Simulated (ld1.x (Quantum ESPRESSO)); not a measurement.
# Building the TM potential for Tm (Z = 69) (PBE, fully relativistic).

```json
{"Element": "Tm (Z = 69)", "Generator": "ld1.x (Quantum ESPRESSO) 7.5", "Type": "norm-conserving Troullier–Martins (Kleinman–Bylander form)", "Functional": "PBE", "Relativity": "fully relativistic", "Frozen core": "[Kr] 4d10", "Valence charge": "23", "Reference configuration": "4f13 5s2 5p6 5d0 6s2 6p0", "Partial waves": "5s (bound): rc 2.15 bohr; 5p (bound): rc 1.75 bohr; 5d (bound, empty): rc 3.00 bohr; 4f (bound): rc 1.15 bohr", "Local potential": "all-electron potential smoothed inside 0.95 bohr (lloc = -1)", "Core correction": "none"}
```

Open shells are filled in proportion to 2j + 1 (rel_dist='average').

Occupied shells without a wave of their own: 6s. They enter only through the test configuration that unscreens the potential.

All-electron outer shells of the reference configuration (PBE, scalar-relativistic, ld1.x):

| shell | level (eV) | outermost node (bohr) | outermost maximum (bohr) |
| --- | --- | --- | --- |
| 4p | -326.31 | 0.26 | 0.49 |
| 4d | -171.61 | 0.24 | 0.50 |
| 5s | -53.37 | 0.59 | 1.10 |
| 5p | -26.90 | 0.63 | 1.26 |
| 6s | -3.87 | 1.49 | 3.33 |
| 4f | -3.09 | – | 0.50 |
| 6p | -1.12 | 1.84 | 4.67 |
| 5d | -0.79 | 0.72 | 2.12 |

(1) Does the generator finish with these settings?

Results:

(1) No. ld1.x (Quantum ESPRESSO) 7.5 stopped with "run_pseudo: Errors in PS-KS equation": the pseudo-atom solver did not find the valence states with the expected number of nodes, which is the usual sign of a ghost state. Before that it printed "Warning: n=2, l=0 expected 1 nodes, found 2".

Cost: the run behind this lasted 0.88 s of wall time on one thread (processor not recorded).
